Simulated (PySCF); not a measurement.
Species: `CNP(C)COC`. The columns A, B, C and D hold Mulliken, IAO, Hirshfeld and ESP-fitted charges (e) of one PBE0/pcSseg-1 density (PySCF), in a shuffled order. Coordinates in Å (GFN2-xTB); the density's dipole moment is (1.12, -0.05, -1.05) D.

| atom | x | y | z | A | B | C | D |
| --- | --- | --- | --- | --- | --- | --- | --- |
| C1 | -2.864 | -0.541 | 0.061 | -0.032 | -0.303 | -0.075 | -0.094 |
| N2 | -1.421 | -0.594 | 0.177 | -0.351 | -0.608 | -0.206 | -0.667 |
| P3 | -0.645 | 0.280 | 1.410 | -0.172 | +0.628 | +0.178 | +0.484 |
| C4 | -0.334 | 1.953 | 0.637 | -0.173 | -0.638 | -0.185 | -0.490 |
| C5 | 1.055 | -0.426 | 1.091 | -0.096 | -0.240 | -0.049 | -0.167 |
| O6 | 1.385 | -0.268 | -0.266 | -0.130 | -0.393 | -0.124 | -0.531 |
| C7 | 2.633 | -0.817 | -0.594 | -0.398 | -0.198 | -0.039 | -0.019 |
| H8 | -3.291 | -0.568 | 1.063 | +0.074 | +0.147 | +0.039 | +0.113 |
| H9 | -3.234 | 0.357 | -0.447 | +0.070 | +0.116 | +0.030 | +0.096 |
| H10 | -3.212 | -1.417 | -0.492 | +0.023 | +0.143 | +0.042 | +0.115 |
| H11 | -0.954 | -0.515 | -0.722 | +0.268 | +0.245 | +0.099 | +0.201 |
| H12 | 0.107 | 1.832 | -0.351 | +0.038 | +0.150 | +0.029 | +0.143 |
| H13 | -1.281 | 2.486 | 0.560 | +0.094 | +0.149 | +0.036 | +0.137 |
| H14 | 0.335 | 2.528 | 1.272 | +0.088 | +0.150 | +0.038 | +0.131 |
| H15 | 1.786 | 0.085 | 1.737 | +0.147 | +0.120 | +0.031 | +0.120 |
| H16 | 1.044 | -1.491 | 1.369 | +0.106 | +0.131 | +0.032 | +0.130 |
| H17 | 2.781 | -0.648 | -1.660 | +0.174 | +0.156 | +0.050 | +0.120 |
| H18 | 2.659 | -1.894 | -0.387 | +0.136 | +0.123 | +0.038 | +0.091 |
| H19 | 3.440 | -0.331 | -0.031 | +0.134 | +0.122 | +0.037 | +0.089 |

Question: Which column most likely holds the ESP-fitted charges?

Answer: A. Σ q r misses the density's dipole by 0.17 D (A), 1.67 D (C), 3.37 D (D), 3.41 D (B). Charges fitted to the outside potential are the only set here that is tied to the molecule's multipoles.

Question: And the Hirshfeld charges?

Answer: C. The mean sizes are 0.071 e (C), 0.142 e (A), 0.207 e (D), 0.251 e (B), and Hirshfeld charges are commonly the smallest of these schemes.

As computed, A = ESP-fitted, B = IAO, C = Hirshfeld, D = Mulliken. Hydrogens on carbon: ESP-fitted +0.02 to +0.17, IAO +0.12 to +0.16, Hirshfeld +0.03 to +0.05, Mulliken +0.09 to +0.14 e.

The IAO scheme projects the occupied orbitals on a minimal set of polarised atomic orbitals and counts the electrons in each atom's part of it. The Mulliken scheme counts on each atom the diagonal of the density matrix times the overlap matrix over that atom's basis functions.

One conformer (not necessarily the lowest) at the GFN2-xTB geometry, without solvent, vibrations or thermal averaging.

Shape of the structure used: `[CH3:1][NH:2][P:3]([CH3:4])[CH2:5][O:6][CH3:7]`: C1–N2–P3–C4 -89°, N2–P3–C5–O6 53°, P3–C5–O6–C7 -178°.

Run time: the PBE0/pcSseg-1 NMR shielding run behind this (19 atoms in its input) took 70 s (wall time) on one thread (processor not recorded).
